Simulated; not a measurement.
Ionisation ladder of francium, from Fr to Fr12+. Each ion is in the ground configuration listed by NIST, and IE = E(next ion) - E(this ion). All-electron calculation, scalar-relativistic Kohn-Sham, r2SCAN, spin-polarised, spherical densities, finite nucleus; open shells are filled with parallel spins first (spin-orbit coupling, left out, can overturn this in heavy ions); meta-GGA in the generalised Kohn-Sham scheme; Fermi nuclear charge, rms radius 5.6951 fm. Program: a radial shooting solver on a logarithmic mesh with Libxc functionals.

| species | configuration | E (hartree) | IE, Delta-SCF (eV) | <r> HOMO (bohr) | IE, NIST (eV) | kind | error (eV) |
|---|---|---|---|---|---|---|---|
| Fr | [Rn] 7s1 | -24251.3150 | 3.950 | 5.49 | 4.073 | exp. | -0.123 |
| Fr+ | [Rn] | -24251.1698 | 22.196 | 2.23 | 22 | semi-emp. | -0.204 |
| Fr2+ | [Hg] 6p5 | -24250.3542 | 31.203 | 2.15 | 34 | semi-emp. | -2.297 |
| Fr3+ | [Hg] 6p4 | -24249.2075 | 40.316 | 2.07 | 39 | theory | +1.216 |
| Fr4+ | [Hg] 6p3 | -24247.7259 | 54.305 | 2.00 | 50 | theory | +4.305 |
| Fr5+ | [Hg] 6p2 | -24245.7302 | 64.890 | 1.95 | 67 | theory | -2.110 |
| Fr6+ | [Hg] 6p1 | -24243.3456 | 75.357 | 1.89 | 80 | theory | -4.643 |
| Fr7+ | [Hg] | -24240.5762 | 108.37 | 1.60 | 106 | theory | +2.4 |
| Fr8+ | [Xe] 4f14 5d10 6s1 | -24236.5936 | 123.07 | 1.57 | 120 | theory | +3.1 |
| Fr9+ | [Xe] 4f14 5d10 | -24232.0709 | 182.64 | 0.994 | 179 | theory | +3.6 |
| Fr10+ | [Xe] 4f14 5d9 | -24225.3591 | 203.79 | 0.978 | 200 | theory | +3.8 |
| Fr11+ | [Xe] 4f14 5d8 | -24217.8701 | 225.36 | 0.963 | 222 | theory | +3.3 |
| Fr12+ | [Xe] 4f14 5d7 | -24209.5883 | 247.28 | 0.949 | 245 | theory | +2.3 |

Reference values: NIST Atomic Spectra Database (exp. = measured, semi-emp. = semi-empirical, theory = theoretical value adopted there). Errors are taken from the NIST values before rounding. The ionisation energy per charge of the ion left behind rises most, in proportion, at Fr+ ([Rn]), from 3.950 to 11.098 eV. Against the entries that are not theoretical the mean signed error is -3.6 % and the largest -6.9 %. Open shells are spherical and high-spin; term and fine-structure splittings are not resolved. Spin-orbit splitting is averaged out at the scalar-relativistic level.

Cost: 14 timed runs behind this needed 0.18 to 3.3 s of wall time each (median 0.22 s), on one thread (processor not recorded).
